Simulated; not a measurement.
The numbers below are computed, except where a source is named.
All-electron atom: the lawrencium ion Lr31+ in [Xe] 4f14 5d4 (the NIST ground configuration).

Code: a radial shooting solver on a logarithmic mesh with Libxc functionals. Model: scalar-relativistic Kohn-Sham, SCAN, spin-unpolarised, spherical densities, finite nucleus; meta-GGA in the generalised Kohn-Sham scheme; Fermi nuclear charge, rms radius 5.95 fm (estimated from 0.836 A^(1/3) + 0.57 fm).

Energy parts (hartree):
part                       energy
total                 -37085.7457
kinetic                46203.8990
electron-nucleus      -93739.3929
Hartree                10994.3241
exchange-correlation    -544.5759

Orbitals (lengths in bohr, moments of r in powers of bohr; <r^-3> diverges for s and p1/2; r(90%) holds 90 % of the orbital's charge):
\begin{tabular}{lrrrr}
orbital & occ. & eigenvalue (hartree) & r(90%) & <r^-3> \\ \hline
1s & 2 & -5689.872 & 0.0215 & - \\
2s & 2 & -1142.294 & 0.0753 & - \\
2p & 6 & -911.6557 & 0.0760 & 78180 \\
3s & 2 & -323.9585 & 0.182 & - \\
3p & 6 & -261.2913 & 0.196 & 19910 \\
3d & 10 & -216.2100 & 0.185 & 1959 \\
4s & 2 & -111.7436 & 0.377 & - \\
4p & 6 & -91.17569 & 0.416 & 5638 \\
4d & 10 & -73.81746 & 0.438 & 521.3 \\
4f & 14 & -56.81360 & 0.432 & 122.5 \\
5s & 2 & -49.22017 & 0.716 & - \\
5p & 6 & -41.94141 & 0.792 & 1752 \\
5d & 4 & -35.11998 & 0.863 & 158.3 \\
\end{tabular}

The highest occupied level is 5d at -955.66 eV. The electron density at the nucleus is 1.781e+07 e/bohr^3 (large components only).

Timing: the run behind this took 0.17 s of wall time on one thread (processor not recorded).
